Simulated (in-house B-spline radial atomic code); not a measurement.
## Ionising Rn VI (Rn5+) with different functionals

Computed with a B-spline radial code for spherical atoms: four-component Dirac-Coulomb Hamiltonian, Fermi nucleus of rms radius 5.6915 fm, spin-restricted, spherical fractional occupations for the functionals, and exact exchange of hybrids averaged over the configuration. The ionisation energy is the difference of two self-consistent energies, [Xe] 4f14 5d10 6s2 6p1 → [Xe] 4f14 5d10 6s2, without Breit or QED terms; ε is the level of the shell that loses the electron (mean over j). The electron is taken from both j subshells in proportion to 2j + 1, so the result is a j average, not the step between ground levels.

```tsv
method	rung	ΔSCF (eV)	-ε(6p) (eV)
wB97X	range-separated hybrid	61.15	59.76
HSE06	range-separated hybrid	61.24	56.80
CAM-B3LYP	range-separated hybrid	61.58	58.92
LC-wPBE	range-separated hybrid	61.30	60.15
```

Q: Among the functionals, which spreads more, the ΔSCF values or the orbital energies?

A: The orbital energies: ΔSCF values span about 0.43 eV and the orbital energies 3.34 eV; here energy differences depend much less on the functional than eigenvalues do.

Q: How do they compare with the NIST value?

A: NIST lists 64 eV ± 2 (tabulated theory, ground level to ground level). Errors run from -2.85 to -2.42 eV; all lie within about twice that uncertainty, so the table can't rank the methods.

Timing: 4 timed runs behind this took 7.5 to 11 s of wall time each, on one thread (processor not recorded).
